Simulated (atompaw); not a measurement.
# Cutoff test, U, PAW (atompaw)

| Item | Value |
| --- | --- |
| Element | uranium (U) |
| Generator | atompaw 4.2.0.5 |
| Type | PAW |
| Functional | PBE |
| Relativity | scalar-relativistic |
| Frozen core | [Xe] 4f14 5d10 |
| Valence charge | 14 |
| Reference configuration | 5f3 6s2 6p6 6d1 7s2 7p0 |
| Partial waves | 6s (bound): rc 2.10 bohr; 7s (bound): rc 3.00 bohr; 6p (bound): rc 3.00 bohr; 7p (bound, empty): rc 3.00 bohr; 6d (bound): rc 2.95 bohr; 6d channel at 2.75 Ry: rc 2.95 bohr; 5f (bound): rc 1.25 bohr; 5f channel at 0.65 Ry: rc 3.00 bohr |
| Local potential | bessel scheme, radius 2.60 bohr |
| Core correction | smooth core density matched at 2.50 bohr |
| Augmentation charge | besselshape compensation charge, radius 2.85 bohr; PAW radius 3.00 bohr; waves and projectors: custom rrkj gramschmidtortho |

The pseudo-atom Hamiltonian at the reference potential is diagonalised in spherical Bessel functions j_l(qr) that vanish at 20 bohr, with q² up to the cutoff. All-electron valence levels (Ry): 6s -3.5176, 7s -0.3112, 6p -1.7080, 7p -0.0845, 6d -0.1709, 5f -0.2456.

Q: How do the lowest levels (Ry) of each channel move with the cutoff, and are there ghosts?

A:

```
cutoff (Ry)     s #1     s #2     p #1     p #2    p #3     d #1    d #2     f #1  Σ f·Δε (mRy)
          8  -3.4906  -0.3111  -1.7063  -0.0703  0.0558  -0.1651  0.0487   0.0938        1088.6
         12  -3.5166  -0.3112  -1.7077  -0.0812  0.0512  -0.1708  0.0484   0.0938        1022.3
         18  -3.5173  -0.3112  -1.7080  -0.0842  0.0500  -0.1709  0.0483   0.0938        1019.2
         30  -3.5175  -0.3112  -1.7080  -0.0844  0.0500  -0.1709  0.0483   0.0937        1018.4
         40  -3.5175  -0.3112  -1.7080  -0.0844  0.0500  -0.1709  0.0483   0.0936        1017.8
         50  -3.5175  -0.3112  -1.7080  -0.0844  0.0500  -0.1709  0.0483  -0.0402         616.6
         60  -3.5175  -0.3112  -1.7080  -0.0844  0.0500  -0.1709  0.0483  -0.1749         212.5
         80  -3.5175  -0.3112  -1.7080  -0.0844  0.0500  -0.1709  0.0483  -0.2424           9.9
        110  -3.5175  -0.3112  -1.7080  -0.0844  0.0500  -0.1709  0.0483  -0.2447           3.0
        140  -3.5175  -0.3112  -1.7080  -0.0844  0.0500  -0.1709  0.0483  -0.2455           0.6
        180  -3.5175  -0.3112  -1.7080  -0.0844  0.0500  -0.1709  0.0483  -0.2456           0.4
        400  -3.5175  -0.3112  -1.7080  -0.0844  0.0500  -0.1709  0.0483  -0.2457           0.0
```

Result: no extra level below or beside the all-electron valence levels (s, p, d, f tested); 10 mRy is reached at 80 Ry and 1 mRy at 140 Ry.

The atompaw run behind this took 14 s on one thread (processor not recorded).
